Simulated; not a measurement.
Reactions of `CCCNC`.

Isolated molecules relaxed with PBE0-D4/def2-TZVP; ΔE leaves out vibrations. CCSD(T)/CBS is the MP2 limit (def2-TZVPP, def2-QZVPP) plus CCSD(T) − MP2 in def2-TZVPP, frozen cores. This one scheme is used for every species. def2 core potentials past Kr. For Mo, Ta, Te outer-core shells are correlated without core-valence functions, which leaves a few kJ/mol of doubt a bond. Each species was taken in one conformer, which may not be the lowest.

(1) Order these by ΔE at CCSD(T)/CBS, lowest first. (An estimate is asked.)
A. `CCCNC` + H₂ → `CNC` + `CC`
B. `CCCNC` + H₂Te → `CCC[TeH]` + CH₃NH₂
C. `CCCNC` + `CCS` → `CCCSCC` + CH₃NH₂
D. `CCCNC` + `BN` → `BNCC` + `CNC`
E. `CCCNC` + `[OH][Ta]([OH])([OH])([F])[F]` → `C[O][Ta]([OH])([OH])([F])[F]` + `CCCN`
F. `CCCNC` + `C#CCCCC` → `CCC#CCCCC` + `CNC`
G. `CCCNC` + `BBO` → `CBBO` + `CCCN`
H. `CCCNC` + `[NH]=[Mo](=[NH])([OH])[F]` → `C[O][Mo](=[NH])(=[NH])[F]` + `CCNC`

Largest T1 diagnostic: 0.022, for `[NH]=[Mo](=[NH])([OH])[F]`.

## Answers

(1) G (-0.76 eV), A (-0.55 eV), B (-0.32 eV), C (-0.23 eV), F (-0.13 eV), E (+0.07 eV), D (+0.29 eV), H (+0.46 eV).

Wall times of runs on species here: PBE0-D4/def2-TZVP vibrational analysis (16 runs), 0.15 s to 3.7 min each. They ran on 2 to 4 threads of various AMD EPYC, Arm Neoverse and Intel Xeon processors (where recorded), plus one NVIDIA H100 GPU for one of the runs. Some shared hosts and GPUs; development build.
